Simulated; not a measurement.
Consider the redistribution: `BNBN[SiH3]` + `C/C([SiH3])=C\F` → `[SiH3]BN[SiH3]` + `BN/C(C)=C\F`.

Isolated molecules relaxed with PBE0-D4/def2-TZVP; ΔE leaves out vibrations. CCSD(T)/CBS is the MP2 limit (def2-TZVPP, def2-QZVPP) plus CCSD(T) − MP2 in def2-TZVPP, frozen cores. Double bonds are as drawn, so ΔE can hold a change between cis and trans. Functionals use def2-TZVPP. Each species was taken in one conformer, which may not be the lowest.

CCSD(T)/CBS gives +137.1 kJ/mol.

Another level gave +137.0 kJ/mol. Which?
A. B2PLYP/def2-TZVPP
B. r2SCAN/def2-TZVPP
C. HF/def2-TZVPP
D. PBE/def2-TZVPP

A. B2PLYP 137.0, PBE 117.7, r2SCAN 130.6, HF/def2-TZVPP 148.8 kJ/mol.

Largest T1 diagnostic among the species: 0.014.

From PBE to PBE0 (25 % exact exchange), in def2-TZVPP and without D4, ΔE moves by +7.5 kJ/mol. In def2-TZVPP, CCSD(T) changes the Hartree–Fock value by −13.2 kJ/mol (the triples alone add −1.8 kJ/mol) and MP2 changes it by −3.4 kJ/mol.

CCSD(T)/CBS has its own doubt, a few kJ/mol and more with outer-core shells, so smaller differences from it don't rank the levels.

Wall times of runs on species here (12 to 13 atoms): PBE0-D4/def2-TZVPP single point (4 runs), 2.8 to 3.9 s each; CCSD(T)/def2-TZVPP single point (4 runs), 97 s to 4.8 min each. They ran on 4 threads of Arm Neoverse V1 or Arm Neoverse V2. The hosts were shared, so the times are rough. The program was a development build.
